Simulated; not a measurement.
Q: The mean radii <r> (bohr) of the occupied orbitals of an atom or ion are listed with their occupations. All-electron calculation, Dirac Kohn-Sham, PBE, spin-unpolarised, spherical densities, finite nucleus; Fermi nuclear charge, rms radius of each element as measured or else 0.836 A^(1/3) + 0.57 fm. Program: a radial shooting solver on a logarithmic mesh with Libxc functionals.

orbital  occ.      <r>
1s1/2       2  0.01434
2s1/2       2  0.05946
2p1/2       2  0.04832
2p3/2       4  0.05814
3s1/2       2   0.1546
3p1/2       2   0.1455
3p3/2       4   0.1632
3d3/2       4   0.1410
3d5/2       6   0.1463
4s1/2       2   0.3373
4p1/2       2   0.3361
4p3/2       4   0.3717
4d3/2       4   0.3700
4d5/2       6   0.3808
4f5/2       6   0.3737
4f7/2       8   0.3791
5s1/2       2   0.7028
5p1/2       2   0.7303
5p3/2       4   0.7997
5d3/2       4   0.8781
5d5/2       3   0.8992

Name the element and its charge.

A: Z = 89, actinium, charge +14: Ac14+ in [Xe] 4f14 5d(3/2: 4, 5/2: 3). The 1s radius gives Z: for a bare nucleus <r> = (2 gamma + 1)/(2Z) with gamma = sqrt(1 - (Z/c)^2), 0.01416 bohr for Z = 89, and screening makes it slightly larger (0.01434 here). The occupations add up to 75, and the charge is Z minus that.

Cost: the run behind this took 0.15 s on one thread (processor not recorded).
